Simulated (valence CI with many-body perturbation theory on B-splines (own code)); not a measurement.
Values are calculated unless marked as measured or tabulated.
Rn⁷⁹⁺: what each term of the Hamiltonian does

Method: relativistic CI+MBPT: five valence electrons over a frozen Dirac-Fock core [He], a basis of 9 s, 9 p, 8 d, 6 f, 3 g, 1 h functions for each j, with the one-electron correlation potential Σ1, the two-electron term Σ2, the three-electron term Σ3, Breit, model QED; selected CI, second order for the rest (own B-spline code, finite nucleus).

No measured spectrum was set against this ion. As an estimate, large intervals hold to a few tenths of a per cent, small ones and those within an open d or f shell to about a per cent. Among the levels kept, up to 1200 cm⁻¹ of a level comes from second order outside the variational space, and about a tenth of that is noise between levels of different J, which matters for small intervals.

Each rung adds one term. CI alone is the Dirac-Coulomb CI over the frozen core; QED comes last and gives the full result, which names the levels. Energies are above (2s^2 2p1/2^2 2p3/2) J=3/2 on the same rung, in × 10³ cm⁻¹.

Levels are named by their leading jj configuration (3d3/2^4 stands for four electrons in 3d with j = 3/2), which in mixed levels can hold well under half, so a name can repeat and another be missing. Letters in brackets count levels of one name in rising energy.

```csv
Level,CI alone,+ Σ1,+ Σ2,+ Σ3,+ Breit,Full
(2s^2 2p1/2 2p3/2^2) J=3/2,23121,23124,23124,23124,22832,22852
(2s^2 2p1/2 2p3/2^2) J=5/2,23432,23434,23435,23434,23012,23032
(2s^2 2p1/2 2p3/2^2) J=1/2,23819,23822,23824,23822,23568,23587
(2s 2p1/2^2 2p3/2^2) J=5/2,26802,26801,26798,26797,26664,26433
(2s 2p1/2^2 2p3/2^2) J=1/2,27731,27730,27728,27725,27730,27499
(2s 2p1/2^2 2p3/2^2) J=3/2,27826,27825,27821,27818,27740,27509
(2s^2 2p3/2^3) J=3/2,47043,47049,47050,47049,46474,46512
(2s 2p1/2 2p3/2^3) J=3/2 [a],50135,50138,50136,50134,49791,49579
(2s 2p1/2 2p3/2^3) J=5/2,50628,50630,50628,50626,50142,49930
(2s 2p1/2 2p3/2^3) J=1/2,51188,51190,51187,51184,50846,50634
(2s 2p1/2 2p3/2^3) J=3/2 [b],51304,51306,51303,51300,50889,50677
(2p1/2^2 2p3/2^3) J=3/2,55227,55225,55218,55214,55088,54628
(2s 2p3/2^4) J=1/2,74493,74498,74497,74494,73889,73697
(2p1/2 2p3/2^4) J=1/2,78660,78662,78657,78653,78233,77790
(2s^2 2p1/2^2 3s) J=1/2,95754,95756,95757,95756,95655,95692
(2s^2 2p1/2^2 3p1/2) J=1/2,96843,96844,96846,96844,96817,96782
(2s^2 2p1/2^2 3p3/2) J=3/2,103803,103805,103805,103804,103684,103655
(2s^2 2p1/2^2 3d3/2) J=3/2,104682,104684,104685,104684,104561,104520
(2s^2 2p1/2^2 3d5/2) J=5/2,106475,106478,106479,106478,106310,106272
```

**Question.** How does the ionisation energy move along the ladder, and which term matters most?

**Answer.** CI alone 23023, + Σ1 23023, + Σ2 23024, + Σ3 23023, + Breit 23002, + QED 22997 eV. The largest step is Breit, -22 eV. NIST lists 22990 ± 140 eV (theoretical).

Run time: the run behind this took 2.5 min of wall time on one thread of Arm Neoverse V2. The host was shared, so the time is rough.
